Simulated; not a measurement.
`CC[SiH2]O[SiH3]` + `C=[C]([AlH2])S` → `C=[C]([AlH2])SC` + `C[SiH2]O[SiH3]`  (substitution at a C–C bond)

Program: an electronic-structure code. Geometries: PBE0-D4/def2-TZVP. ΔE: electronic, gas phase. CCSD(T)/CBS is the MP2 limit (def2-TZVPP, def2-QZVPP) plus CCSD(T) − MP2 in def2-TZVPP, frozen cores. This one scheme is used for every species. DFT in def2-TZVPP. One conformer a species, not always the lowest.

(1) Is it downhill or uphill in electronic energy at CCSD(T)/CBS, and by how much? (Best estimate.)

(2) What do these levels give: PBE0-D4, B2PLYP, r2SCAN, PBE0, HF/def2-QZVPP, SCS-MP2/def2-QZVPP? (An estimate is asked.)

Largest T1 diagnostic among the species: 0.012.

Answers

(1) The program gave: Downhill: ΔE = -4.1 kJ/mol.

(2) The program gave: PBE0-D4 -5.7, B2PLYP -5.8, r2SCAN -8.6, PBE0 -6.5, HF/def2-QZVPP -0.7, SCS-MP2/def2-QZVPP -4.7 kJ/mol.

Wall times of runs on species here: PBE0-D4/def2-TZVP vibrational analysis (3 runs), 2 to 6.1 min each. They ran on 2 to 4 threads of Arm Neoverse V2 (where recorded). Some shared hosts; development build.
